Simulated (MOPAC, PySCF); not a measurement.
C₆H₁₉N₃Sn, SMILES `C[N](C)[SnH]([N](C)C)[N](C)C`, neutral singlet in the gas phase. 

Cartesian coordinates (Å):
SMILES: C[N](C)[SnH]([N](C)C)[N](C)C
```xyz
29

C      2.3152     1.3217     0.4812
N      1.7665     0.0300     0.1387
C      2.7483    -1.0249     0.0216
Sn     0.0046    -0.0821    -0.9064
N     -0.7316    -1.8639    -0.2413
C     -0.6344    -2.2103     1.1597
C     -1.8087    -2.5223    -0.9432
N     -1.1215     1.5314    -0.3412
C     -1.5273     1.6807     1.0377
C     -1.1037     2.7620    -1.0959
H      1.5150     2.0752     0.5499
H      2.8199     1.2860     1.4677
H      3.0675     1.6947    -0.2490
H      3.2994    -1.1556     0.9748
H      3.5119    -0.8366    -0.7656
H      2.2586    -1.9851    -0.2057
H      0.0302    -0.1026    -2.6293
H      0.1905    -1.6565     1.6334
H     -0.4299    -3.2927     1.2868
H     -1.5646    -1.9917     1.7294
H     -1.8130    -2.2444    -2.0101
H     -2.8144    -2.2832    -0.5329
H     -1.6970    -3.6244    -0.8941
H     -0.8490     2.3327     1.6316
H     -2.5406     2.1258     1.1060
H     -1.5683     0.7024     1.5419
H     -0.8192     2.5767    -2.1450
H     -2.1064     3.2358    -1.1106
H     -0.3979     3.5212    -0.6901
```
Charge 0, multiplicity 1.

All levels are single points at this geometry (B3LYP-D3(BJ)/def2-SVP); Pople sets use spherical d functions. Orbital energies aren't observables, and empty levels follow the basis.

| level | HOMO (eV) | LUMO (eV) | gap (eV) | dipole (D) | vertical IE, Delta-SCF (eV) |
|---|---|---|---|---|---|
| B3LYP-D3(BJ)/def2-TZVP in PySCF | -5.64 | -0.19 | 5.44 | 0.35 | 7.24 |
| B3LYP/LANL2DZ in PySCF | -5.27 | 0.43 | 5.69 | 0.61 | – |
| BP86/6-31G* (LANL2DZ on Sn) in PySCF | -4.37 | -0.49 | 3.88 | 0.34 | – |
| M06-2X/6-31G* (LANL2DZ on Sn) in PySCF | -6.94 | 1.38 | 8.33 | 0.48 | – |
| SVWN5/6-31G* (LANL2DZ on Sn) in PySCF | -4.32 | -0.48 | 3.84 | 0.36 | – |
| HF/6-31G* (LANL2DZ on Sn) in PySCF | -8.95 | 4.03 | 12.98 | 0.64 | 6.51 |
| AM1 in MOPAC | -8.12 | -0.06 | 8.06 | 1.56 | – |
| PM3 in MOPAC | -8.50 | -0.85 | 7.65 | 0.45 | – |
| PM6 in MOPAC | -7.52 | 0.70 | 8.22 | 1.26 | – |
